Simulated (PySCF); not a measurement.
Si(GeH3)(H)2(OMe) (CH8GeOSi), SMILES CO[SiH2][GeH3].

Geometry: PBE0-D3(BJ)/def2-SVP. The structure was generated by enumeration, and PubChem lists no compound with its InChIKey, so it may never have been made. One conformer was computed; it need not be the lowest.

Two levels are set side by side: TDA-PBE/def2-SVPD (PySCF) and TDA-LC-ωPBE/def2-SVPD (PySCF). Vertical, same geometry. The lowest singlet is HOMO→LUMO 97 % with PBE and HOMO→LUMO+1 76 % with the other functional; states are paired by order. Differences are taken from unrounded values.

| quantity | TDA-LC-ωPBE | TDA-PBE | TDA-PBE minus TDA-LC-ωPBE |
|---|---|---|---|
| lowest singlet excitation (eV) | 6.64 | 5.52 | -1.12 |
| lowest triplet excitation (TDA) (eV) | 5.87 | 5.10 | -0.77 |
| first bright state (f over 0.05) (eV) | 7.71 | 6.47 | -1.24 |
| its oscillator strength | 0.09 | 0.13 | 0.04 |

A lower first singlet is the usual sign of a functional without exact exchange. Differences between two approximate levels are no errors against the true value.

Rough cost on one machine, each run with all the roots and properties that it gave: TDA-LC-ωPBE against TDA-PBE about 3 times.
